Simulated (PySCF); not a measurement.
Assigning NMR signals

Geometry (Å), atoms numbered from 1 in this order:
```xyz
17

C     2.158    0.494   -0.959
C     1.651    0.795    0.416
O     2.268    1.356    1.277
C     0.209    0.318    0.699
F    -0.155    0.676    1.959
O     0.182   -1.057    0.597
C    -1.127   -1.579    0.624
O    -1.915   -0.983   -0.352
C    -1.942    0.394   -0.164
O    -0.639    0.927   -0.202
H     1.489    0.948   -1.705
H     3.180    0.876   -1.070
H     2.131   -0.593   -1.126
H    -1.562   -1.424    1.632
H    -1.048   -2.649    0.399
H    -2.415    0.650    0.805
H    -2.497    0.846   -0.994
```

Theoretical values (PySCF 2.14): PBE0/pcSseg-1 with gauge-including orbitals, structure optimised with PBE0-D3(BJ)/def2-SVP. In vacuum, one computed conformer, averaged over atoms made equivalent by symmetry, fast rotation or ring inversion, no relativistic terms.

References, each an isolated molecule treated in the same way: 13C (σ = 184.41 ppm) and 1H (σ = 31.27 ppm) vs TMS.

(1) Assign these signals to the numbered atoms. 13C{1H} NMR (computed): δ 197.3 (C), 112.1 (C), 88.4 (CH2), 25.3 (CH3).

(2) Assign these signals to the numbered atoms. 1H NMR (300 MHz, computed): δ 5.36 (m, 2H), 4.95 (m, 2H), 2.35 (s, 3H).

Results:

(1) 
| δ (ppm) | atoms | environment | reason |
| --- | --- | --- | --- |
| 197.3 | C2 | ketone carbonyl carbon | the double bond to the heteroatom, with no lone-pair donor beside it, deshields it most |
| 112.1 | C4 | sp3 carbon bearing two oxygens | 3 electronegative neighbours deshield it |
| 88.4 | C7/C9 | sp3 carbon bearing two oxygens | – |
| 25.3 | C1 | methyl carbon α to a carbonyl | the adjacent C=O deshields it moderately |

(2) 
5.36 → H14/H16, hydrogen on an sp3 carbon bearing two oxygens: its carbon carries O, an electronegative neighbour
4.95 → H15/H17, hydrogen on an sp3 carbon bearing two oxygens
2.35 → H11/H12/H13, hydrogen on a methyl carbon α to a carbonyl: α to C=O

Splittings by 19F in the carbon and heteronuclear signals aren't shown, as no couplings were computed. Shifts are as computed. Against solution values, carbons near 30 ppm lie about +2 ppm off and those near 130 ppm about +5 ppm. Of 1211 compounds with measured shifts, 218 miss one by over three times the rms of a fit or turn the order of signals round; such compounds aren't used in these exercises. No couplings were computed; multiplicities are counted from neighbouring protons, with m where these are inequivalent, close in shift, in a saturated or five-membered ring or joined by F or P, and br s for small geminal =CH2 splittings.

The PBE0/pcSseg-1 NMR shielding run behind this (17 atoms in its input) needed 99 s (wall time) on one thread of AMD EPYC, with a peak memory of 0.95 GiB. The host was shared with other jobs, which can slow a run.
